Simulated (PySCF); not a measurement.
C₄H₃S (SMILES [c-]1cccs1), charge -1, singlet, at a GFN2-xTB geometry, atoms displaced at random by about 0.03 Å a coordinate.

The PySCF input:
```python
from pyscf import gto, scf

mol = gto.Mole()
mol.atom = '''
    S     0.02048594    0.06795645    1.16077959
    C    -0.04693199    1.39088930   -0.02594248
    C    -0.00311418   -1.25707683   -0.04827393
    C    -0.01101973    0.75089328   -1.19952957
    C    -0.01816466   -0.56133053   -1.25647631
    H     0.03185692   -2.24302764    0.30471278
    H    -0.04072373    1.26366552   -2.11888809
    H    -0.00933593   -1.29245235   -2.15182106
'''
mol.basis = '6-31g'
mol.charge = -1
mol.verbose = 3
mol.build()

mf = scf.RHF(mol)
mf.kernel()
g = mf.nuc_grad_method()
grad = g.kernel()
```

Question: Estimate the number of basis functions that HF/6-31G, gradient run with PySCF returns for this input.

Answer: 55

Question: Give the nuclear repulsion energy at the level HF/6-31G, gradient.

Answer: 192.6379 Eh

Question: What is the computed total energy (HF/6-31G, gradient)?

Answer: -550.506871 Ha

Question: Predict the Mulliken (on the basis functions themselves) charges in atom order from HF/6-31G, gradient.

Answer: S1 0.13, C2 -0.36, C3 -0.64, C4 -0.44, C5 -0.04, H6 0.15, H7 0.10, H8 0.11

Question: What is the computed HOMO-LUMO gap (HF/6-31G, gradient)?

Answer: 11.85 eV. The LUMO is unbound, and 6-31G has no diffuse functions, so this gap is set largely by the basis; diffuse functions would narrow it a lot.

Question: What HOMO energy does HF/6-31G, gradient give?

Answer: -2.56 eV
